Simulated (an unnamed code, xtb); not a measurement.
## Relative energy of two isomers of C2SSi

Structure I: `[C]=C=[Si]=S`, a singlet. Structure II: `[Si]=C=C=S`, a singlet. Both are isolated molecules in the gas phase, relaxed with PBE0-D3(BJ)/def2-SVP.

I (Å):

```xyz
4

C     0.0000    0.0000   -2.2754
C     0.0000    0.0000   -0.9969
S     0.0000    0.0000    2.5939
Si    0.0000    0.0000    0.6784
```

II (Å):

```xyz
4

C     0.0000    0.0000   -0.6130
C     0.0000    0.0000    0.6769
S     0.0000    0.0000    2.2393
Si    0.0000    0.0000   -2.3033
```

Task: Estimate which is lower in electronic energy at CCSD(T)/def2-TZVPP, and by roughly how much.

Result: The CCSD(T)/def2-TZVPP calculation puts structure II lower, by 33.5 kcal/mol.

Level by level:

```csv
level,geometry,E(II) − E(I) (kcal/mol),departure from the last row (kcal/mol),"job, with rough time for the two"
GFN2-xTB,GFN2-xTB,−22.5,+11.0,optimisation
HF/STO-3G,GFN2-xTB,−57.1,−23.6,"single point, 0.24 s"
r2SCAN-D4/def2-SVP,GFN2-xTB,−43.6,−10.1,"single point, 3.2 s"
PBE0-D3(BJ)/def2-SVP,PBE0-D3(BJ)/def2-SVP,−40.8,−7.2,"optimisation, 13 s"
HF/def2-TZVPP,PBE0-D3(BJ)/def2-SVP,−24.2,+9.3,part of the CCSD(T) run
MP2/def2-TZVPP,PBE0-D3(BJ)/def2-SVP,−37.6,−4.1,part of the CCSD(T) run
CCSD(T)/def2-TZVPP,PBE0-D3(BJ)/def2-SVP,−33.5,,"single point, 19 s"
```

As drawn, II has 1 C=S in place of 1 S=Si.

The levels shown agree on the order. The largest departure from CCSD(T)/def2-TZVPP is that of HF/STO-3G, 23.6 kcal/mol.

With harmonic frequencies from PBE0-D3(BJ)/def2-SVP (ideal gas, rigid rotor, one conformer each, 298.15 K, 1 atm): on the last row, ΔE + ΔZPE = −32.4, ΔH = −32.8, ΔG = −31.8 kcal/mol.

The T1 diagnostic of structures I and II is large, so the coupled-cluster value is less sure. The correlated steps freeze 12 core orbitals. Programs: unnamed code, xtb 6.7.1; the last row on 1 thread of Arm Neoverse V1 on a shared host.

Wall-clock times with 4 atoms in the input: unnamed code (10 runs), 0.12 to 27 s each. They ran on one thread of Arm Neoverse V1. Each time covers all that its run computed. The machines were shared with other jobs. The unnamed code was a development build.
